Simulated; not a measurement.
BI2, charge +1, singlet, geometry from GFN2-xTB (a state made from the parent by changing its charge) (all electrons, no relativity); the program with B3LYP/3-21G.

Here is a job for the program.
Input:
```yaml
crystal:
  periodic: [false, false, false]
  atoms:
    - {symbol: I, position_ang: [-0.00000000, -0.00000000, -1.97677716]}
    - {symbol: B, position_ang: [0.00000000, 0.00000000, 0.00000000]}
    - {symbol: I, position_ang: [0.00000000, 0.00000000, 1.97677716]}
basis:
  gaussian:
    orbitals: 3-21G.json
hamiltonian:
  xc: b3lyp
total_charge: 1
scf: {lower_state_search: full}
```
The basis file holds 3-21G in the JSON format of the Basis Set Exchange.

It wrote (shortened):

```
Functional definition: B3LYP
928 factors; integrals over basis functions are off by at most 1.6e-4 eV
mean field evaluation 1: about -375667.4399 eV, gradient 1.5e1 eV
mean field evaluation 2: about -375667.4413 eV, gradient 1.5e1 eV
mean field evaluation 4: about -375667.8512 eV, gradient 7.1e0 eV
mean field evaluation 8: about -375668.0245 eV, gradient 2.0e-3 eV
mean field -375668.02454678 eV, -13805.5452651617 hartree, gradient 7.5e-5 eV, S^2 0.000000; 0 other end points of the search recorded, 0 dependent functions left out
reference -375668.02474627 eV, -13805.5452724926 hartree; 55, 55 occupied and 20, 20 virtual orbitals, 928 factors
Total energy: -375668.02474627 eV, -13805.5452724926 hartree
```
